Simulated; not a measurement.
`CB(F)BC=N` + `BN` → `N=CBN` + `BB(C)F`  (redistribution)

Computed with an electronic-structure code on PBE0-D4/def2-TZVP structures; ΔE is electronic, products minus reactants. CCSD(T)/CBS adds triple-zeta CCSD(T) − MP2 to the extrapolated MP2 energy (def2 sets, frozen cores). This one scheme is used for every species. DFT in def2-TZVPP. Each species was taken in one conformer, which may not be the lowest.

Q: Is it downhill or uphill in electronic energy at CCSD(T)/CBS, and by how much? (Best estimate.)

A: The calculation gave: Nearly level: ΔE = 0.0 kJ/mol.

Q: What do these levels give: r2SCAN-D4, B2PLYP, HF/def2-TZVPP, MP2/def2-TZVPP, HF/def2-QZVPP, MP2/CBS(def2)? (An estimate is asked.)

A: the program gave: r2SCAN-D4 6.6, B2PLYP 1.1, HF/def2-TZVPP -8.7, MP2/def2-TZVPP 0.7, HF/def2-QZVPP -8.9, MP2/CBS(def2) 0.4 kJ/mol.

Largest T1 diagnostic among the species: 0.015.

From PBE to PBE0 (25 % exact exchange), in def2-TZVPP and without D4, ΔE moves by −5.3 kJ/mol. In def2-TZVPP, CCSD(T) changes the Hartree–Fock value by +9.0 kJ/mol (the triples alone add +2.2 kJ/mol) and MP2 changes it by +9.4 kJ/mol.

Wall-clock times of runs on species here (6 to 12 atoms): PBE0-D4/def2-TZVPP single point (4 runs), 0.65 to 2.9 s each on 2 to 4 threads; PBE0-D4/def2-TZVP vibrational analysis (3 runs), 9 s to 1.7 min each on 2 threads. They ran on AMD EPYC 7B13 or Arm Neoverse V1 (where recorded). Some hosts were shared, so the times are rough. The program was a development build.
